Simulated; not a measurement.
Ionisation ladder of ruthenium, from Ru to Ru4+. Each ion is in the ground configuration listed by NIST, and IE = E(next ion) - E(this ion). Calculated with a radial shooting solver on a logarithmic mesh with Libxc functionals: Dirac Kohn-Sham, PBE, spin-unpolarised, spherical densities, finite nucleus; open shells fill j = l - 1/2 first; Fermi nuclear charge, rms radius 4.4809 fm.

species  configuration  E (hartree)  IE, Delta-SCF (eV)  -e(HOMO) (eV)   HOMO  <r> HOMO (bohr)  IE, NIST (eV)       kind  error (eV)
Ru        [Kr] 4d7 5s1  -4531.47898               7.281          4.230  5s1/2             3.39          7.361       exp.      -0.079
Ru+           [Kr] 4d7  -4531.21140              17.988         12.364  4d5/2             1.65           16.8  semi-emp.      +1.228
Ru2+          [Kr] 4d6  -4530.55035              30.386         23.918  4d5/2             1.53         28.470  semi-emp.      +1.916
Ru3+          [Kr] 4d5  -4529.43368              44.236         37.093  4d5/2             1.45             45     theory      -0.764
Ru4+          [Kr] 4d4  -4527.80803              59.798         52.037  4d3/2             1.36             59     theory      +0.798

Reference values: NIST Atomic Spectra Database (exp. = measured, semi-emp. = semi-empirical, theory = theoretical value adopted there). Errors are taken from the NIST values before rounding. The ionisation energy per charge of the ion left behind rises most, in proportion, at Ru+ ([Kr] 4d7), from 7.281 to 8.994 eV. Against the entries that are not theoretical the mean signed error is +4.3 % and the largest +7.3 %. Spin polarisation and multiplet splitting are left out, so open shells lie too high by an amount that depends on their filling.

Beside tabulated values, note that spin-unpolarised runs miss the spin-polarisation part of the exchange energy of open shells.

Cost: 6 timed runs behind this took 0.14 to 5.3 s of wall time each (median 0.15 s), on one thread (processor not recorded).
